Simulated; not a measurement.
Reactions of C$_{3}$H$_{8}$BN, SMILES `BN(C)C=C`.

Gas-phase electronic energies from the program, PBE0-D4/def2-TZVP geometries. CCSD(T)/CBS adds triple-zeta CCSD(T) − MP2 to the extrapolated MP2 energy (def2 sets, frozen cores). Each species was taken in one conformer, which may not be the lowest. Close contacts that the SMILES don't draw, and that count in the energies: Cl···Al 2.50 Å in `[SiH3][CH2][AlH][SiH2]Cl`.

(1) Order these by ΔE at CCSD(T)/CBS, lowest first. (Best estimate.)
A. `BN(C)C=C` + `CC(=O)O` → `BOC(C)=O` + `C=CNC`
B. `BN(C)C=C` + `[SiH3][CH2][AlH][SiH2]Cl` → `[BH2][AlH][CH2][SiH3]` + `C=CN(C)[SiH2]Cl`
C. `BN(C)C=C` + `[SiH3]C1CC1` → `BC1CC1` + `C=CN(C)[SiH3]`
D. `BN(C)C=C` + `C=C(N)N` → `C=C(N)NC` + `BNC=C`

Largest T1 diagnostic: 0.015, for `BOC(C)=O`.

## Answers

(1) D (+3.5 kcal/mol), A (+12.9 kcal/mol), C (+18.7 kcal/mol), B (+28.5 kcal/mol).

Wall times of runs on species here: PBE0-D4/def2-TZVP vibrational analysis (11 runs), 43 s to 3.8 min each. They ran on 2 to 4 threads of various AMD EPYC, Arm Neoverse and Intel Xeon processors (where recorded), plus one NVIDIA H100 GPU for one of the runs. Some shared hosts and GPUs; development build.
